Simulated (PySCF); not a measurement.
## A survey of ¹⁷O NMR shifts

Method: GFN2-xTB geometry, NMR shieldings at PBE0/pcSseg-1/GIAO, in PySCF (equivalent nuclei averaged, non-relativistic, one conformer, no solvent model).

Shieldings were converted by a linear fit to measured shifts: ¹⁷O (scatter 10.7 ppm rms, 12.2 ppm with the 3 outliers that the fit left out vs liquid water, solution or neat liquid). A few per cent of atoms miss by over 2 rms, more outside the fitted compound classes.

(1) Give the ¹⁷O shifts of `CC#CC(=O)Cl`, `CC(C)[SiH2]/C(F)=C/C=O`, `C[Si@@H]1C[C@@]12COC[C@@H]2F`.

(2) Order these by ¹⁷O shift, lowest first.
A. CCC[SiH2]/C(F)=C/C=O
B. CC#CC(=O)Cl
C. C[C@@H]([SiH3])[Si@@](N)(C=O)C[SiH3]
D. F[SiH2]COC1=CCCC1
E. F[C@@H]1COC[C@]12C[C@H]2[SiH3]

Answers

(1) 
| compound | environment | δ (ppm) |
| --- | --- | --- |
| CC#CC(=O)Cl | carbonyl oxygen | 501.2 |
| CC(C)[SiH2]/C(F)=C/C=O | aldehyde oxygen | 604.1 |
| C[Si@@H]1C[C@@]12COC[C@@H]2F | ether oxygen | 16.4 |

(2) E (13.0 ppm, ether oxygen), D (47.0 ppm, ether oxygen), B (501.2 ppm, carbonyl oxygen), A (604.4 ppm, aldehyde oxygen), C (807.6 ppm, carbonyl oxygen).

Timing: 8 timed runs behind this (PBE0/pcSseg-1 NMR shielding; inputs of 9 to 24 atoms) needed 12 to 96 s of wall time each (median 75 s), on one thread of Arm Neoverse N1 or Arm Neoverse V1. The hosts were shared with other jobs, which can slow a run.
